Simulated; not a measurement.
`O=C=[N][SnH2]` radical. Charge 0, multiplicity 2. Sn: def2 effective core potential.

```xyz
6

O     0.0566    2.7983    0.7916
C    -0.0759    1.7123    0.3807
N    -0.2624    0.6168   -0.0718
Sn    0.4854   -1.2682   -0.1149
H     0.4440   -1.6736   -1.7862
H    -0.6477   -2.1856    0.8006
```

Q: What are the harmonic wavenumbers in cm⁻¹ at PBE0-D4/def2-TZVP (finite differences of forces, unscaled)? (Estimate.)

A: The calculation gave: 16i, 87, 423, 512, 577, 638, 663, 683, 1435, 1843, 1888, 2352.

Wall-clock time of a run on this molecule: PBE0-D4/def2-TZVP vibrational analysis, 40 s. It ran on 4 threads of Intel Xeon Platinum 8581C. Shared host; development build.
